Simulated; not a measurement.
Consider the substitution at a C–C bond: `CC1[SiH2]S1` + `[O]=[W](=[O])([OH])[F]` → `C[O][W](=[O])(=[O])[F]` + `C1[SiH2]S1`.

Computed with an electronic-structure code on PBE0-D4/def2-TZVP structures; ΔE is electronic, products minus reactants. CBS: MP2 limit from def2 TZ/QZ plus the TZ coupled-cluster correction, frozen cores. DFT in def2-TZVPP. def2 core potentials past Kr. For W outer-core shells are correlated without core-valence functions, which leaves a few kJ/mol of doubt a bond. Each species was taken in one conformer, which may not be the lowest.

`CC1[SiH2]S1`:

Cartesian coordinates in Å:
```
C -0.017 -0.693 1.200
C -0.482 0.297 0.164
Si 0.295 0.458 -1.501
S 0.532 1.866 0.019
H 1.045 -0.919 1.085
H -0.578 -1.628 1.106
H -0.168 -0.309 2.212
H -1.540 0.542 0.228
H -0.524 0.810 -2.683
H 1.437 -0.424 -1.832
```

`[O]=[W](=[O])([OH])[F]`:

```xyz
6

O    -0.646   -1.675    0.749
W     0.219   -0.317    0.207
O     0.563    0.652    1.559
O    -0.861    0.635   -0.989
F     1.806   -0.864   -0.588
H    -1.081    1.568   -0.937
```

`C[O][W](=[O])(=[O])[F]`:

Z-matrix (Å, degrees):
```
C
W 1 3.088
O 1 1.410 2 21.2
H 1 1.092 2 109.1 3 94.5
H 1 1.092 2 91.5 3 -154.0
H 1 1.091 2 125.7 3 -38.4
O 2 1.701 1 93.4 3 162.3
O 2 1.703 1 110.6 3 -87.8
F 2 1.862 1 123.0 3 45.3
```

`C1[SiH2]S1`:

```xyz
7

C     0.349   -0.764   -0.422
Si   -0.242    0.712    0.504
S    -1.053    0.079   -1.311
H     0.095   -1.760   -0.071
H     1.287   -0.722   -0.966
H     0.591    1.933    0.525
H    -1.029    0.522    1.741
```

```csv
level,ΔE (kcal/mol),difference from CCSD(T)/CBS
PBE-D4,11.1,-0.5
BLYP-D4,9.5,-2.1
B97M-V,10.9,-0.7
r2SCANh-D4,11.1,-0.5
r2SCAN0-D4,11.3,-0.3
PBE0,10.9,-0.7
r2SCAN0,11.1,-0.5
CAM-B3LYP,9.2,-2.4
CCSD(T)/def2-TZVPP,10.7,-0.9
CCSD/CBS(def2),11.4,-0.2
CCSD(T)/CBS,11.6,0
```

Q: What do rigid-rotor, harmonic-oscillator terms from PBE0-D4/def2-TZVP frequencies (298.15 K, 1 bar) make of the CCSD(T)/CBS value? (Best estimate.)

A: the program gave: ΔZPE = +0.3 kcal/mol, ΔH = +12.1 kcal/mol, ΔS = 21 J/(mol·K), ΔG = +10.6 kcal/mol. Modes under 50 cm⁻¹ make the entropy rough.

Largest T1 diagnostic among the species: 0.023, so the coupled-cluster value is less sure than usual.

The D4 term adds +0.8 kcal/mol with B3LYP and +0.4 kcal/mol with PBE0; it sums over pairs of atoms, weighted by their polarisabilities, and B3LYP, whose exchange is more repulsive, gets the larger term. In def2-TZVPP, CCSD(T) changes the Hartree–Fock value by +3.1 kcal/mol (the triples alone add +0.2 kcal/mol) and MP2 changes it by +4.5 kcal/mol. At CCSD(T), def2-SVP lies −2.3 kcal/mol from the extrapolated value and def2-TZVPP −0.9 kcal/mol.

B3LYP here is the variant with VWN-RPA as its local correlation; programs differ in this.

CCSD(T)/CBS has its own doubt, a few kJ/mol and more with outer-core shells, so smaller differences from it don't rank the levels.

Wall times of runs on species here (6 to 10 atoms): BLYP-D4/def2-TZVPP single point (4 runs), 1.5 to 3.1 s each; PBE-D4/def2-TZVPP single point (4 runs), 1.5 to 3.8 s each; r2SCANh-D4/def2-TZVPP single point (4 runs), 2.8 to 7.5 s each; r2SCAN0-D4/def2-TZVPP single point (4 runs), 2.9 to 7.5 s each; PBE0-D4/def2-TZVP relaxation (4 runs), 8.5 s to 1.9 min each; PBE0-D4/def2-TZVP vibrational analysis (4 runs), 47 s to 3.2 min each. They ran on 2 to 4 threads of various AMD EPYC and Arm Neoverse processors. The hosts were shared with other jobs. The program was a development build.
